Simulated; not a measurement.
Start from `FC(F)=CC(F)(F)F` and change one atom or group to get `F/C=C/C(F)(F)F`.

PBE0-D4/def2-TZVP geometries, multiplicity 1.

| property | `FC(F)=CC(F)(F)F` |
| --- | --- |
| HOMO–LUMO gap (PBE/def2-TZVPP) / eV | 5.73 |
| LUMO energy (B3LYP/def2-TZVPP) / eV | -0.72 |
| HOMO–LUMO gap (PBE0/def2-TZVPP) / eV | 8.15 |
| zero-point energy (PBE0-D4/def2-TZVP) / kJ/mol | 112.0 |
| LUMO energy (ωB97M-V/def2-TZVPP) / eV | 1.85 |
| size of the dipole moment (PBE/def2-TZVPP) / D | 1.61 |

(1) What does the change do to each property? (Estimate.)

Answers

(1) The program gave:
```
                                      property  `F/C=C/C(F)(F)F`  shift
           HOMO–LUMO gap (PBE/def2-TZVPP) / eV              5.55  -0.18
           LUMO energy (B3LYP/def2-TZVPP) / eV             -0.96  -0.24
          HOMO–LUMO gap (PBE0/def2-TZVPP) / eV              7.91  -0.24
zero-point energy (PBE0-D4/def2-TZVP) / kJ/mol             131.8   19.8
         LUMO energy (ωB97M-V/def2-TZVPP) / eV              1.54  -0.31
size of the dipole moment (PBE/def2-TZVPP) / D              1.17  -0.44
```

Dipoles are sizes alone; their direction can turn.

Positive LUMOs are unbound, so they and the gaps depend on the basis.

B3LYP here is the variant with VWN-RPA as its local correlation; programs differ in this.

Wall-clock times of runs on species here (9 atoms): PBE0-D4/def2-TZVPP single point (2 runs), 3.4 to 5.5 s each on 2 to 4 threads; PBE0-D4/def2-TZVP vibrational analysis (2 runs), 76 s to 3 min each on 2 to 4 threads, plus one NVIDIA H100 GPU for one of the runs. The processor was Arm Neoverse V1 (where recorded). Some hosts and some GPUs were shared with other jobs. The program was a development build.
